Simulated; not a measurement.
Reaction (ligand exchange at a Ge–C bond): `[GeH3]/[CH]=C1\CS1` + `C1=CN1` → `[GeH3][N]1C=C1` + `C=C1CS1`

Program: an electronic-structure code. Geometries: PBE0-D4/def2-TZVP. ΔE: electronic, gas phase. CBS: MP2 limit from def2 TZ/QZ plus the TZ coupled-cluster correction, frozen cores. Functionals use def2-TZVPP. HSE06 is defined as in plane-wave codes. For Ge outer-core shells are correlated without core-valence functions, which leaves a few kJ/mol of doubt a bond. Scalar relativity is left out up to krypton.

```tsv
level	ΔE (kJ/mol)
B97M-V	8.8
B2PLYP	8.6
HSE06	13.1
BHLYP	9.0
HF/def2-SVP	13.0
CCSD/def2-SVP	14.2
HF/CBS(def2)	8.0
CCSD/CBS(def2)	12.5
```

Q: What does CCSD(T)/CBS give? (Estimate.)

A: the program gave: +12.2 kJ/mol. The listed levels differ from it by -3.4, -3.6, 0.9, -3.2, 0.8, 2.0, -4.2, 0.3 kJ/mol.

Largest T1 diagnostic among the species: 0.013.

From PBE to PBE0 (25 % exact exchange), in def2-TZVPP and without D4, ΔE moves by +3.3 kJ/mol. In def2-TZVPP, CCSD(T) changes the Hartree–Fock value by +4.5 kJ/mol (the triples alone add −0.3 kJ/mol) and MP2 changes it by +4.3 kJ/mol. Leaving LDA and LC-ωPBE aside and taking each functional with its dispersion term where it has one, the values, not all of them listed here, spread over 10.1 kJ/mol, from BLYP-D4 to PBE-QIDH.

CCSD(T)/CBS has its own doubt, a few kJ/mol and more with outer-core shells, so smaller differences from it don't rank the levels.

Wall times of runs on species here (6 to 11 atoms): BLYP-D4/def2-TZVPP single point (4 runs), 0.75 to 2.3 s each; PBE0-D4/def2-TZVPP single point (4 runs), 0.85 to 3.1 s each; PBE0-D4/def2-TZVP relaxation (4 runs), 6 to 24 s each; PBE0-D4/def2-TZVP vibrational analysis (4 runs), 23 s to 2.4 min each. They ran on 2 to 4 threads of Arm Neoverse V2 or Intel Xeon Platinum 8488C. The hosts were shared, so the times are rough. The program was a development build.
